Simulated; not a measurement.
Coupled-cluster diagnostics for the cluster Ti3F2.

Geometry of the singlet (PBE0-D4/def2-SVP):

```xyz
5

Ti   -0.8382   -0.2071    0.9342
Ti    0.7958   -1.5207   -0.2012
Ti    0.5515    0.7589   -0.8630
F    -0.2883    0.8022   -2.4252
F    -0.2208    0.1666    2.5553
```

Correlated methods freeze 17 core orbitals; core or outer-core shells of Ti are correlated, in sets that lack core-valence functions. Another isomer (triplet) lies 0.92 eV lower at PBE0-D4/def2-TZVP; other spin states weren't run for this one.

Q: Estimate the CCSD(T) correlation energy, the shares of MP2 and (T), T1 and the reference's ⟨S²⟩ for: charge 0, singlet, own geometry in def2-TZVP; and the rough time on 4 threads of Arm Neoverse V1 on a shared host.

A: 
```tsv
state	basis	correlation (eV)	MP2 share (%)	(T) share (%)	T1	⟨S²⟩ (pure)	wall time	remarks
charge 0, singlet, own geometry	def2-TZVP	-48.779	85.8	8.6	0.135	0.00 (0.00)	6.4 min	flagged by the program, large T1, restricted SCF unstable
```
Customary marks for T1 are 0.02 (closed shells), 0.045 (open shells) and about 0.05 (3d metals). T1 exceeds 0.02 in 1 of 1 rows and 0.045 in 1; the higher it lies, the less the single-reference result can be trusted.
